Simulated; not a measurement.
Problem. These are the eigenvalues of the occupied orbitals of an atom or ion with whole-number occupations (eV). Calculated with a radial shooting solver on a logarithmic mesh with Libxc functionals: Dirac Kohn-Sham, exchange-only B88, spin-unpolarised, spherical densities, point nucleus.

1s1/2: -104055.2
2s1/2: -19121.00
2p1/2: -18408.10
2p3/2: -15330.59
3s1/2: -4758.572
3p1/2: -4435.876
3p3/2: -3735.317
3d3/2: -3217.474
3d5/2: -3072.275
4s1/2: -1183.843
4p1/2: -1040.705
4p3/2: -862.3240
4d3/2: -632.3675
4d5/2: -599.2542
4f5/2: -298.2176
4f7/2: -289.9845
5s1/2: -263.6577
5p1/2: -210.4567
5p3/2: -171.2314
5d3/2: -94.1650
5d5/2: -88.5753
6s1/2: -55.3554
6p1/2: -40.5363
6p3/2: -34.0156
7p1/2: -12.3028
7p3/2: -11.0697

Which element is it, and in what charge state? The configuration may be excited. Open shells, if any, are shared by 2j + 1.

Solution. Z = 88, radium, charge +2: Ra2+ in [Hg] 6p4 7p2. The list shows which subshells hold electrons but not how many an open one holds; the 1s level, -3824 hartree, gives Z - s = 87.5 by -(Z - s)^2/2, which with screening and relativity narrows Z to a few neighbours, and the depths of the outer levels then fix element, charge and occupations together.

The run behind this took 0.24 s on one thread (processor not recorded).
